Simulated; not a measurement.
Np2+, 91 electrons, occupied as [Rn] 5f5 (the NIST ground configuration). Calculated with a radial shooting solver on a logarithmic mesh with Libxc functionals: Dirac Kohn-Sham, AM05, spin-unpolarised, spherical densities, finite nucleus; open shells fill j = l - 1/2 first; Fermi nuclear charge, rms radius 5.7436 fm.

Normalised radial functions P(r) = r R(r) (large component), r in bohr:

r           5d5/2    5f7/2
0.001518   0.0001   0.0000
0.001768   0.0001   0.0000
0.002041   0.0001   0.0000
0.002377   0.0002   0.0000
0.002745   0.0003   0.0000
0.003195   0.0004   0.0000
0.00369    0.0006   0.0000
0.004296   0.0010   0.0000
0.004961   0.0015   0.0000
0.005776   0.0022   0.0000
0.00667    0.0033   0.0000
0.007765   0.0050   0.0000
0.008968   0.0073   0.0001
0.01044    0.0108   0.0001
0.01206    0.0157   0.0002
0.01392    0.0227   0.0004
0.01621    0.0330   0.0006
0.01872    0.0466   0.0010
0.02179    0.0662   0.0017
0.02517    0.0911   0.0028
0.0293     0.1254   0.0048
0.03384    0.1666   0.0076
0.0394     0.2196   0.0124
0.0455     0.2779   0.0193
0.05297    0.3446   0.0303
0.06117    0.4067   0.0455
0.07121    0.4608   0.0683
0.08224    0.4880   0.0977
0.09574    0.4748   0.1383
0.1106     0.4080   0.1860
0.1287     0.2701   0.2446
0.1487     0.0779   0.3037
0.1731    -0.1697   0.3625
0.1999    -0.4089   0.4045
0.2327    -0.6095   0.4213
0.2687    -0.6945   0.3992
0.3103    -0.6361   0.3313
0.3613    -0.4057   0.2071
0.4172    -0.0545   0.0445
0.4857     0.3873  -0.1600
0.561      0.7871  -0.3642
0.6531     1.0996  -0.5645
0.7542     1.2376  -0.7169
0.878      1.2070  -0.8213
1.014      1.0456  -0.8612
1.18       0.8003  -0.8462
1.363      0.5584  -0.7894
1.587      0.3406  -0.6993
1.833      0.1903  -0.5986
2.134      0.0904  -0.4875
2.464      0.0389  -0.3856
2.869      0.0136  -0.2876
3.313      0.0042  -0.2076
3.857      0.0010  -0.1389
4.455      0.0002  -0.0889
5.186      0.0000  -0.0511
5.989      0.0000  -0.0274

5d5/2: eigenvalue -109.00 eV, 2 radial nodes at r = 0.156, 0.425 bohr, <r> = 0.878 bohr, 90 % of the charge inside 1.28 bohr. 5f7/2 (empty): eigenvalue -13.508 eV, 1 radial node at r = 0.432 bohr, <r> = 1.49 bohr, 90 % of the charge inside 2.47 bohr.

Cost: the calculation behind this took 0.19 s of wall time on one thread (processor not recorded).
